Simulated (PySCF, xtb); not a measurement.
CH₈FN₃Si, SMILES FC[Si](N)(N)N.

GFN2-xTB (xtb) at its own geometry gives an orbital gap of 7.25 eV and a dipole moment of 2.17 D.

Coordinates come from a B3LYP-D3(BJ)/def2-SVP optimisation. This is a generated structure with no PubChem entry under its InChIKey; it may be hypothetical. The values are those of a single conformer.

Task: What does PBE/def2-TZVP run with PySCF give? (An estimate is asked for; the answer gives what the named calculation found.)

Result: gap 5.64 eV (levels -5.66 and -0.02 eV), dipole 1.51 D.
